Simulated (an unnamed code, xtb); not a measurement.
System: sum formula NbOF, net charge 0, triplet state. The spin state was set by rule; other spins were not relaxed. SMILES: [O]=[Nb][F]

Atoms: Nb1, O2, F3. Bonds: Nb1-O2, Nb1-F3.

Optimised bond lengths (Å) and angles (degrees) at several levels: GFN-FF with xtb; GFN1-xTB with xtb; SVWN5/def2-TZVP with the unnamed code; PBE/def2-TZVP with the unnamed code; r2SCAN/def2-TZVP with the unnamed code; B3LYP-D3(BJ)/def2-TZVP with the unnamed code; wB97X-V/def2-TZVP with the unnamed code.

| coordinate | GFN-FF | GFN1-xTB | SVWN5/def2-TZVP | PBE/def2-TZVP | r2SCAN/def2-TZVP | B3LYP-D3(BJ)/def2-TZVP | wB97X-V/def2-TZVP |
|---|---|---|---|---|---|---|---|
| Nb1-O2 | 1.725 | 1.673 | 1.690 | 1.704 | 1.697 | 1.698 | 1.683 |
| Nb1-F3 | 1.800 | 1.791 | 1.869 | 1.898 | 1.890 | 1.902 | 1.899 |
| O2-Nb1-F3 | 179.7 | 180.0 | 114.1 | 115.4 | 116.0 | 117.5 | 118.5 |
